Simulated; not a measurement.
CH6BClSi, SMILES `B[SiH2]CCl`, relaxed with RKS PBE0-D4/def2-TZVP from a PBE-D4/def2-SVP geometry. The force threshold is 0.005 eV/Å; the program also tests the step.

The species carries charge 0 and has multiplicity 1.

Start:

```xyz
10

B     1.267    0.611   -0.666
Si   -0.620   -0.129   -0.811
C    -0.647   -0.467    1.101
Cl    0.839    0.552    1.544
H     2.191   -0.180   -0.741
H     1.510    1.786   -0.864
H    -1.748    0.824   -1.125
H    -0.900   -1.410   -1.557
H    -0.403   -1.503    1.408
H    -1.489   -0.084    1.710
```

```csv
step,energy (eV),largest force (eV/Å),largest move (Å)
1,-22201.8199,0.491,0.000
2,-22201.8592,0.221,0.037
3,-22201.8661,0.138,0.019
4,-22201.8671,0.060,0.007
5,-22201.8673,0.009,0.004
6,-22201.8673,0.007,0.002
7,-22201.8673,0.012,0.005
8,-22201.8674,0.015,0.014
9,-22201.8674,0.011,0.017
10 (rejected),-22201.8674,0.007,0.011
11,-22201.8674,0.002,0.005
```

End:

```xyz
10

B     1.257    0.599   -0.666
Si   -0.620   -0.127   -0.794
C    -0.637   -0.468    1.092
Cl    0.793    0.580    1.510
H     2.164   -0.184   -0.698
H     1.511    1.749   -0.876
H    -1.720    0.832   -1.095
H    -0.908   -1.380   -1.549
H    -0.365   -1.480    1.387
H    -1.477   -0.119    1.689
```

Hardware: 2 threads of an Arm Neoverse V2 on a shared host. Wall time 49 s, peak host memory 0.4 GiB.
